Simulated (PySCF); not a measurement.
C₂HCl₂, charge +1, multiplicity 1.

```xyz
5

Cl    -0.1872    -2.0600     0.0000
C      0.3092    -0.5809     0.0000
C      0.7354     0.6464     0.0000
Cl    -0.2893     1.9900     0.0000
H      1.8325     0.7958     0.0000
```
Charge +1, spin multiplicity 1.

Geometry optimised at PBE0-D3(BJ)/def2-SVP. The spin state was assumed, not searched. The isomer is the one that the SMILES or the coordinates give; other isomers of the formula were not compared.

Calculation: PBE0/pcSseg-2 (PySCF). Non-relativistic, no solvent.

Question: Give the absolute GIAO shielding of each atom: isotropic value and principal components (ppm). (Estimate from the structure and the level; the computed values follow.)

Answer: 
```json
[
 {"atom": "Cl1", "σ(iso)": "27.9", "σ11": "-624.4", "σ22": "110.9", "σ33": "597.2", "span": "1221.5"},
 {"atom": "C2", "σ(iso)": "-272.7", "σ11": "-638.6", "σ22": "-198.3", "σ33": "18.9", "span": "657.5"},
 {"atom": "C3", "σ(iso)": "83.0", "σ11": "-24.7", "σ22": "133.5", "σ33": "140.4", "span": "165.1"},
 {"atom": "Cl4", "σ(iso)": "850.8", "σ11": "414.3", "σ22": "757.3", "σ33": "1380.7", "span": "966.4"},
 {"atom": "H5", "σ(iso)": "20.8", "σ11": "14.1", "σ22": "19.8", "σ33": "28.6", "span": "14.5"}
]
```
